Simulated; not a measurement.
Species: Th LXXI. Configuration: [Ar] 3d2.

All-electron calculation, Dirac Kohn-Sham, LB94 model potential, spin-unpolarised, spherical densities, finite nucleus; open shells fill j = l - 1/2 first; Fermi nuclear charge, rms radius 5.7848 fm. Program: a radial shooting solver on a logarithmic mesh with Libxc functionals.

Energy parts (hartree):
| part | energy |
|---|---|
| kinetic | 26337.7248 |
| electron-nucleus | -49248.4239 |
| Hartree | 2225.8687 |
(The LB94 potential has no energy functional, so no total or exchange-correlation energy is given.)

Orbitals (lengths in bohr, moments of r in powers of bohr; r(90%) holds 90 % of the orbital's charge):
orbital,occ.,eigenvalue (hartree),r(90%),small-component weight
1s1/2,2,-4252.011,0.0260,1.21e-01
2s1/2,2,-954.3863,0.0915,2.88e-02
2p1/2,2,-929.9681,0.0793,2.89e-02
2p3/2,4,-801.3668,0.0921,2.47e-02
3s1/2,2,-369.5335,0.212,1.09e-02
3p1/2,2,-359.8330,0.203,1.08e-02
3p3/2,4,-326.5438,0.224,9.68e-03
3d3/2,2,-313.1503,0.197,9.51e-03
3d5/2,0,-305.8797,0.202,9.22e-03

The highest occupied level is 3d3/2 at -8521.3 eV. For comparison, the ionisation energy in NIST's Atomic Spectra Database is 8550 eV (theoretical). In exact Kohn-Sham theory the highest level is minus the ionisation energy, but local and semilocal functionals leave it too shallow, through self-interaction and a potential that decays too fast; potentials with the right tail come closer.

Beside tabulated values, note that spin-unpolarised runs miss the spin-polarisation part of the exchange energy of open shells.

The run behind this took 0.07 s on one thread (processor not recorded).
